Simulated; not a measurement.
Program: an electronic-structure code.

Input file:

```yaml
crystal:
  periodic: [false, false, false]
  atoms:
    - { symbol: B, position_ang: [-1.2018, 0.754, 0.3838] }
    - { symbol: C, position_ang: [-0.1353, -0.2956, 0.5932] }
    - { symbol: C, position_ang: [-0.1747, -1.0145, 1.6977] }
    - { symbol: O, position_ang: [0.9559, -0.5236, -0.3493] }
    - { symbol: C, position_ang: [1.0172, 0.1548, -1.5985] }
    - { symbol: H, position_ang: [-2.0878, 0.9884, 1.1868] }
    - { symbol: H, position_ang: [-1.2453, 1.4609, -0.6031] }
    - { symbol: H, position_ang: [-0.8608, -0.8578, 2.4674] }
    - { symbol: H, position_ang: [0.6222, -1.7516, 1.921] }
    - { symbol: H, position_ang: [1.9015, -0.2283, -2.1009] }
    - { symbol: H, position_ang: [0.1025, 0.0037, -2.187] }
    - { symbol: H, position_ang: [1.1834, 1.2545, -1.3769] }
magnetization:
  spin_polarized: true
  initial_magnetization: 1
basis:
  gaussian: { orbitals: def2-SVP }
hamiltonian:
  xc: b3lyp
  dispersion: d4
neb:
  order_check: false
  images: 5
  f_tol: 0.05
  max_iterations: 8
  final_atoms:
    - { symbol: B, position_ang: [-1.2018, 0.754, 0.3838] }
    - { symbol: C, position_ang: [-0.1353, -0.2956, 0.5932] }
    - { symbol: C, position_ang: [-0.1747, -1.0145, 1.6977] }
    - { symbol: O, position_ang: [0.9559, -0.5236, -0.3493] }
    - { symbol: C, position_ang: [1.0172, 0.1548, -1.5985] }
    - { symbol: H, position_ang: [-2.0878, 0.9884, 1.1868] }
    - { symbol: H, position_ang: [-1.2453, 1.4609, -0.6031] }
    - { symbol: H, position_ang: [-0.78571, -0.31548, -0.28125] }
    - { symbol: H, position_ang: [0.6222, -1.7516, 1.921] }
    - { symbol: H, position_ang: [1.9015, -0.2283, -2.1009] }
    - { symbol: H, position_ang: [0.1025, 0.0037, -2.187] }
    - { symbol: H, position_ang: [1.1834, 1.2545, -1.3769] }
  initial_path:
    images:
      - { positions_ang: [[-1.2018, 0.754, 0.3838], [-0.1353, -0.2956, 0.5932], [-0.1747, -1.0145, 1.6977], [0.9559, -0.5236, -0.3493], [1.0172, 0.1548, -1.5985], [-2.0878, 0.9884, 1.1868], [-1.2453, 1.4609, -0.6031], [-0.8608, -0.8578, 2.4674], [0.6222, -1.7516, 1.921], [1.9015, -0.2283, -2.1009], [0.1025, 0.0037, -2.187], [1.1834, 1.2545, -1.3769]] }
      - { positions_ang: [[-1.18352444, 0.74312439, 0.43585874], [-0.10626935, -0.29731053, 0.63409845], [-0.11997913, -1.00644848, 1.74479101], [0.96838955, -0.52644887, -0.32632804], [1.00158578, 0.14104664, -1.5816922], [-2.05574438, 0.97877737, 1.25296788], [-1.25039352, 1.44076616, -0.55565012], [-0.98320474, -0.77414987, 2.09206398], [0.6858626, -1.73611059, 1.95930506], [1.87875677, -0.24059826, -2.09708762], [0.07757014, -0.02137909, -2.15135223], [1.1639507, 1.24363112, -1.37277491]] }
      - { positions_ang: [[-1.16524887, 0.73224877, 0.48791748], [-0.07723869, -0.29902105, 0.6749969], [-0.06525825, -0.99839695, 1.79188202], [0.98087911, -0.52929774, -0.30335608], [0.98597156, 0.12729328, -1.56488441], [-2.02368877, 0.96915475, 1.31913575], [-1.25548704, 1.42063232, -0.50820023], [-1.10560947, -0.69049973, 1.71672796], [0.74952521, -1.72062118, 1.99761013], [1.85601354, -0.25289652, -2.09327525], [0.05264029, -0.04645818, -2.11570445], [1.1445014, 1.23276223, -1.36864982]] }
      - { positions_ang: [[-1.14697331, 0.72137316, 0.53997622], [-0.04820804, -0.30073158, 0.71589534], [-0.01053738, -0.99034543, 1.83897302], [0.99336866, -0.53214662, -0.28038411], [0.97035733, 0.11353992, -1.54807661], [-1.99163315, 0.95953212, 1.38530363], [-1.26058056, 1.40049848, -0.46075035], [-1.22801421, -0.6068496, 1.34139195], [0.81318781, -1.70513176, 2.03591519], [1.83327031, -0.26519478, -2.08946287], [0.02771043, -0.07153726, -2.08005668], [1.12505209, 1.22189335, -1.36452473]] }
      - { positions_ang: [[-1.16524887, 0.73224877, 0.48791748], [-0.07723869, -0.29902105, 0.6749969], [-0.06525825, -0.99839695, 1.79188202], [0.98087911, -0.52929774, -0.30335608], [0.98597156, 0.12729328, -1.56488441], [-2.02368877, 0.96915475, 1.31913575], [-1.25548704, 1.42063232, -0.50820023], [-1.08057947, -0.5097264, 0.8005113], [0.74952521, -1.72062118, 1.99761013], [1.85601354, -0.25289652, -2.09327525], [0.05264029, -0.04645818, -2.11570445], [1.1445014, 1.23276223, -1.36864982]] }
      - { positions_ang: [[-1.18352444, 0.74312439, 0.43585874], [-0.10626935, -0.29731053, 0.63409845], [-0.11997913, -1.00644848, 1.74479101], [0.96838955, -0.52644887, -0.32632804], [1.00158578, 0.14104664, -1.5816922], [-2.05574438, 0.97877737, 1.25296788], [-1.25039352, 1.44076616, -0.55565012], [-0.93314474, -0.4126032, 0.25963065], [0.6858626, -1.73611059, 1.95930506], [1.87875677, -0.24059826, -2.09708762], [0.07757014, -0.02137909, -2.15135223], [1.1639507, 1.24363112, -1.37277491]] }
      - { positions_ang: [[-1.2018, 0.754, 0.3838], [-0.1353, -0.2956, 0.5932], [-0.1747, -1.0145, 1.6977], [0.9559, -0.5236, -0.3493], [1.0172, 0.1548, -1.5985], [-2.0878, 0.9884, 1.1868], [-1.2453, 1.4609, -0.6031], [-0.78571, -0.31548, -0.28125], [0.6222, -1.7516, 1.921], [1.9015, -0.2283, -2.1009], [0.1025, 0.0037, -2.187], [1.1834, 1.2545, -1.3769]] }
```

Run as:

```bash
$ dft run input.yaml --threads 2 --pin off --max-ram 3072MiB --backend cpu --events-out ev --progress --plain --runs-dir out
```

What happens when this is run?

The program refused the input.

```
Error: a molecule whose nuclei and cores have a total charge of 38 cannot have a net charge of 0 together with 1 unpaired electrons
```

Time and hardware: the B3LYP-D4/def2-SVP path search behind this (12 atoms in its input) lasted 0.02 s of wall time on 2 threads of Intel Xeon 6975P-C (Granite Rapids). The host was shared, so the time is rough. The program was a development build.
